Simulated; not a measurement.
Species: Cm68+. Configuration: [Ar] 3d10. All-electron calculation, non-relativistic Kohn-Sham, PBE, spin-polarised, spherical densities, point nucleus; relativity is left out, which matters for an element this heavy. Program: a radial shooting solver on a logarithmic mesh with Libxc functionals.

Radial electron density D(r) = 4 pi r^2 rho(r):

```
   r/bohr * D(r) (the largest magnitude, 172, reaches the edge; | marks zero)
  0.00156 |    *
 0.001731 |     *
 0.001936 |      *
 0.002148 |       *
 0.002403 |        *
 0.002688 |          *
 0.002982 |            *
 0.003336 |              *
 0.003731 |                *
  0.00414 |                   *
  0.00463 |                      *
 0.005179 |                         *
 0.005747 |                           *
 0.006428 |                              *
  0.00719 |                                 *
 0.007978 |                                   *
 0.008923 |                                     *
 0.009981 |                                      *
  0.01107 |                                       *
  0.01239 |                                       *
  0.01385 |                                      *
  0.01537 |                                     *
   0.0172 |                                    *
  0.01908 |                                    *
  0.02134 |                                   *
  0.02387 |                                    *
  0.02649 |                                      *
  0.02963 |                                         *
  0.03314 |                                             *
  0.03677 |                                                 *
  0.04113 |                                                    *
    0.046 |                                                      *
  0.05104 |                                                      *
  0.05709 |                                                    *
  0.06386 |                                                 *
  0.07085 |                                              *
  0.07925 |                                           *
  0.08864 |                                           *
  0.09836 |                                            *
     0.11 |                                              *
   0.1231 |                                              *
   0.1365 |                                             *
   0.1527 |                                       *
   0.1695 |                                *
   0.1895 |                       *
    0.212 |              *
   0.2352 |        *
   0.2631 |   *
   0.2943 | *
   0.3266 |*
   0.3653 *
   0.4086 *
   0.4533 *
   0.5071 *
```

D(r) has 3 maxima, at r = 0.0117, 0.0483, 0.120 bohr, and minima at 0.0205, 0.0859 bohr, inside which lie 1.94, 11.72 electrons.

Cost: the calculation behind this took 0.1 s of wall time on one thread (processor not recorded).
